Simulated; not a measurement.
The gradient vanishes at this geometry of AlF2 (point group D∞h).

```xyz
3

Al     0.0000     0.0000     0.0000
F      0.0000     0.0000     1.6766
F      0.0000     0.0000    -1.6766
```
Charge 0, spin multiplicity 2.

Question: A frequency calculation with PBE-D3(BJ)/def2-TZVP, unrestricted as run follows. What does it show?

Answer: Saddle of order 2, 259i, 259i cm⁻¹. Modes (cm⁻¹): 259i, 259i, 580, 888. The lowest imaginary mode moves mainly Al1, F2, F3. Stepping along it and relaxing lowers the energy by 51.0 kJ/mol: the bonds are kept, in a shape that is bent, 121° (that point against this one: sorted bond angles differing by up to 59°), and the point group is then C2v (minimum). The finite-difference Hessian keeps the D3 coordination weights fixed. At the final point <S²> = 0.75.
